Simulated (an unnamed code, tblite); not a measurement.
Spin states of Cu2(O2CCF3)4(NCMe)2 (C₁₂H₆Cu₂F₁₂N₂O₈), each relaxed with PBE-D4/def2-SVP in the unnamed code. Electronic energies in the gas phase.

The xTB rows come from tblite. Single mean-field runs in def2-SVP are fitted with def2-universal-jkfit.

Singlet geometry:

```xyz
42

Cu   -0.334    0.447   -1.321
N     0.143    1.457   -3.180
C     1.198    1.525   -3.682
C     2.542    1.551   -4.225
Cu   -0.417   -0.946    0.989
N    -0.466   -1.682    3.030
C    -0.401   -1.034    4.001
C    -0.316   -0.145    5.144
O     0.229    1.991   -0.142
C     0.002    1.909    1.093
C     0.269    3.233    1.874
F     0.104    3.073    3.203
F     1.531    3.647    1.658
F    -0.579    4.188    1.457
O    -0.403    0.940    1.786
O     1.609   -0.201   -1.301
C     2.129   -0.584   -0.221
C     3.678   -0.775   -0.249
F     3.973   -2.082   -0.144
F     4.246   -0.117    0.776
F     4.218   -0.311   -1.395
O     1.601   -0.857    0.888
O    -2.259    0.831   -0.901
C    -2.848    0.112   -0.053
C    -4.381    0.378    0.095
F    -4.884    0.999   -0.978
F    -5.049   -0.771    0.279
F    -4.569    1.165    1.177
O    -2.403   -0.762    0.737
O    -0.864   -1.323   -2.112
C    -0.708   -2.376   -1.440
C    -0.937   -3.683   -2.267
F    -0.617   -4.780   -1.571
F    -0.189   -3.652   -3.386
F    -2.235   -3.757   -2.617
O    -0.417   -2.543   -0.228
H     2.904    2.592   -4.335
H     3.203    1.006   -3.519
H     2.576    1.050   -5.213
H    -1.235   -0.208    5.759
H     0.560   -0.396    5.774
H    -0.206    0.891    4.760
```

Triplet geometry:

Cartesian coordinates in Å:
```
Cu 0.054 -0.679 -1.232
N 0.735 -2.311 -2.505
C 0.971 -3.404 -2.162
C 1.238 -4.729 -1.636
Cu -0.784 0.942 0.686
N -1.071 2.422 2.260
C -0.242 3.102 2.728
C 0.856 3.897 3.243
O 1.918 -0.145 -0.669
C 2.054 0.856 0.084
C 3.528 1.288 0.333
F 3.602 2.347 1.166
F 4.216 0.271 0.886
F 4.116 1.624 -0.828
O 1.169 1.544 0.661
O 0.046 -2.046 0.289
C -0.023 -1.677 1.492
C 0.201 -2.786 2.561
F -0.926 -2.977 3.270
F 1.185 -2.423 3.404
F 0.546 -3.961 1.993
O -0.258 -0.532 1.962
O -0.063 0.946 -2.397
C -0.666 1.970 -1.977
C -0.800 3.147 -2.988
F -0.591 2.743 -4.247
F -2.020 3.703 -2.908
F 0.121 4.088 -2.680
O -1.151 2.200 -0.834
O -1.906 -1.022 -1.500
C -2.740 -0.647 -0.631
C -4.200 -1.120 -0.894
F -4.998 -0.875 0.153
F -4.219 -2.442 -1.148
F -4.689 -0.470 -1.970
O -2.561 0.064 0.395
H 2.289 -5.023 -1.824
H 1.056 -4.699 -0.541
H 0.563 -5.477 -2.096
H 0.682 4.975 3.055
H 0.983 3.734 4.331
H 1.778 3.580 2.715
```

⟨S²⟩: triplet 2.00 at PBE0-D4/def2-SVP (pure 2.00).

Run but left out: HF/STO-3G (triplet: ⟨S²⟩ 3.93, where a pure state has 2.00).

Only these spin states were relaxed. Higher spins weren't run and may lie lower.

Question: Estimate which spin state lies lowest at each of these levels, and by how much: GFN1-xTB; GFN2-xTB; LDA (SPW92)/def2-SVP; PBE-D4/def2-SVP; revPBE-D4/def2-SVP; r2SCAN-D4/def2-SVP; r2SCANh-D4/def2-SVP; PBE0-D4/def2-SVP.

Answer: 
```csv
level,triplet − singlet (kcal/mol),lowest of these,remarks
GFN1-xTB,5.1,singlet,–
GFN2-xTB,11.7,singlet,–
LDA (SPW92)/def2-SVP,2.5,singlet,"restricted singlet, untested (singlet)"
PBE-D4/def2-SVP,-1.2,triplet,"restricted singlet, untested (singlet)"
revPBE-D4/def2-SVP,-1.5,triplet,"restricted singlet, untested (singlet)"
r2SCAN-D4/def2-SVP,-9.7,triplet,"restricted singlet, untested (singlet)"
r2SCANh-D4/def2-SVP,-22.6,triplet,"restricted singlet, untested (singlet)"
PBE0-D4/def2-SVP,-35.5,triplet,"restricted singlet, untested (singlet)"
```

Change of the triplet − singlet gap on mixing in exact exchange, in kcal/mol: PBE to PBE0 (25 % exact exchange) -34.3; r2SCAN to r2SCANh (10 % exact exchange) -13.0. The xTB methods have no spin-polarisation term.

Run times (inputs of 42 atoms): wall time on AMD EPYC 7R13, plus one NVIDIA H100 GPU. For example: revPBE-D4/def2-SVP single point in the unnamed code (2 runs), 7 to 11 s each on one NVIDIA H100 GPU, with 2 threads; PBE-D4/def2-SVP single point in the unnamed code (2 runs), 6.5 to 12 s each on one NVIDIA H100 GPU, with 2 threads; r2SCAN-D4/def2-SVP single point in the unnamed code (2 runs), 8.5 to 13 s each on one NVIDIA H100 GPU, with 2 threads; r2SCANh-D4/def2-SVP single point in the unnamed code (2 runs), 10 to 19 s each on one NVIDIA H100 GPU, with 2 threads; PBE-D4/def2-SVP relaxation in the unnamed code (2 runs), 37 s to 2.5 min each on one NVIDIA H100 GPU, with 2 threads. The hosts and some GPUs were shared, so the times are rough. The unnamed code was a development build.
